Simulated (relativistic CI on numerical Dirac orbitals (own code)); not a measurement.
Method of calculation: Dirac-Coulomb-Breit CI, separate exchange-only KLI orbitals for each configuration, model QED, unscaled Slater integrals (own radial code, finite nucleus).

Configurations in the expansion (outside the closed core [Ne]): 3s²3p⁶3d⁸, 3s²3p⁵3d⁹, 3s²3p⁴3d¹⁰, 3s3p⁶3d⁹, 3p⁶3d¹⁰, 3s3p⁵3d¹⁰, 3s²3p⁶3d⁷4s, 3s²3p⁶3d⁷4p, 3s²3p⁴3d⁹4s, 3s²3p⁶3d⁷4d, 3s²3p⁴3d⁹4p, 3s²3p⁵3d⁸4s, 3s²3p⁶3d⁷4f, 3s²3p⁴3d⁹4d, 3s²3p⁵3d⁸4p, 3s3p⁵3d⁹4s, 3s3p⁵3d⁹4p, 3s²3p⁶3d⁶4s², 3s²3p⁵3d⁸4d, 3s²3p⁶3d⁶4s4p, 3s3p⁵3d⁹4d, 3s3p⁶3d⁸4s, 3s²3p⁵3d⁸4f, 3p⁶3d⁹4s, 3s²3p⁶3d⁷5s, 3s²3p⁶3d⁶4p², 3s²3p⁶3d⁶4s4d, 3s3p⁶3d⁸4p, 3s²3p⁶3d⁷5p, 3p⁶3d⁹4p, 3s²3p⁵3d⁷4s², 3s²3p⁶3d⁶4p4d, 3s²3p⁶3d⁷5d, 3s²3p⁶3d⁷5f, 3p⁶3d⁹4d, 3s²3p⁵3d⁷4s4p. Levels of other configurations are missing.

At this charge energies of transitions that change n are usually good to better than 1 %, and those within a shell (Δn = 0) to a few per cent.

Outline of the computed level scheme of At LX. Lowest level of each configuration: 3s²3p⁶3d⁸ ³F4 at 0.00 eV; 3s²3p⁵3d⁹ ³F°4 at 568.07 eV; 3s²3p⁴3d¹⁰ ³P2 at 1173.39 eV; 3s3p⁶3d⁹ ³D3 at 1504.60 eV; 3s3p⁵3d¹⁰ ³P°2 at 2075.79 eV; 3s²3p⁶3d⁷4s ⁵F5 at 2348.10 eV; 3s²3p⁶3d⁷4p ³F°4 at 2469.43 eV.

Some strong electric-dipole decays among the lowest 45 levels: 3s²3p⁴3d¹⁰ ¹D2 → 3s²3p⁵3d⁹ ³F°3 (1.4e+13 s⁻¹); 3s²3p⁵3d⁹ ³D°1 → 3s²3p⁶3d⁸ ³F2 (1.4e+13 s⁻¹); 3s3p⁵3d¹⁰ ¹P°1 → 3s²3p⁴3d¹⁰ ³P2 (1.2e+13 s⁻¹); 3s²3p⁵3d⁹ ³F°3 → 3s²3p⁶3d⁸ ¹G4 (1.2e+13 s⁻¹); 3s3p⁶3d⁹ ³D3 → 3s²3p⁵3d⁹ ³F°4 (9.4e+12 s⁻¹); 3s²3p⁵3d⁹ ³F°2 → 3s²3p⁶3d⁸ ³F2 (7.4e+12 s⁻¹); 3s3p⁶3d⁹ ³D2 → 3s²3p⁵3d⁹ ³F°3 (7.2e+12 s⁻¹); 3s3p⁵3d¹⁰ ³P°2 → 3s²3p⁴3d¹⁰ ³P2 (7.2e+12 s⁻¹).

LS names give the leading component of a level, which can be under half, so a name can repeat, a term be missing and a line seem to break the LS rules.

Time and hardware: the calculation behind this took 12 s on one thread (processor not recorded).
